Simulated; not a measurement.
Program: an electronic-structure code.

The input (input.yaml):

```yaml
crystal:
  periodic: [false, false, false]
  atoms:
    - { symbol: Si, position_ang: [-0.337107, -0.394185, -0.270297] }
    - { symbol: O, position_ang: [0.219453, -0.789521, 1.312204] }
    - { symbol: C, position_ang: [-0.709804, -0.449527, 2.356622] }
    - { symbol: H, position_ang: [-1.795991, -0.247916, 2.015768] }
    - { symbol: H, position_ang: [-0.785769, -1.270386, 3.041911] }
    - { symbol: H, position_ang: [-0.423285, 0.507564, 2.897759] }
    - { symbol: O, position_ang: [1.205185, -0.79977, -1.059347] }
    - { symbol: Si, position_ang: [2.579287, -1.015717, -0.056848] }
    - { symbol: H, position_ang: [2.555326, -2.303896, 0.734569] }
    - { symbol: H, position_ang: [3.557913, -1.097151, -1.096149] }
    - { symbol: H, position_ang: [2.766429, 0.122332, 0.788903] }
    - { symbol: O, position_ang: [-1.073041, 1.182543, -0.419799] }
    - { symbol: Si, position_ang: [-2.519105, 1.805984, -1.005215] }
    - { symbol: H, position_ang: [-3.303799, 2.230048, 0.203983] }
    - { symbol: H, position_ang: [-2.120838, 2.984628, -1.747355] }
    - { symbol: H, position_ang: [-3.477323, 0.902023, -1.656116] }
    - { symbol: O, position_ang: [-1.592248, -1.396893, -0.775054] }
    - { symbol: Si, position_ang: [-2.001, -2.940968, -0.097377] }
    - { symbol: H, position_ang: [-0.91746, -3.41812, 0.793555] }
    - { symbol: H, position_ang: [-3.147882, -2.746136, 0.734289] }
    - { symbol: H, position_ang: [-2.465603, -3.718761, -1.294873] }
basis:
  gaussian: { orbitals: STO-3G }
hamiltonian:
  xc: pbe
md:
  timestep: 0.5
  n_steps: 25
  ensemble: nvt_langevin
  initial_velocities: maxwell_boltzmann
  seed: 198894
```

Command:

```bash
$ dft run input.yaml --threads 1 --pin off --max-ram 2048MiB --backend cpu --events-out ev --progress --plain --runs-dir out
```

Problem. What happens when this is run?

Solution. The input was rejected before any iteration.

```
Error: invalid value for `md.temperature`: is required — the nvt_* ensembles, npt_langevin and the maxwell_boltzmann velocity draw need a target temperature in K
```

Cost: the PBE/STO-3G dynamics run behind this (21 atoms in its input) lasted 0.02 s of wall time on one thread of Arm Neoverse V2. The host was shared, and the program was a development build.
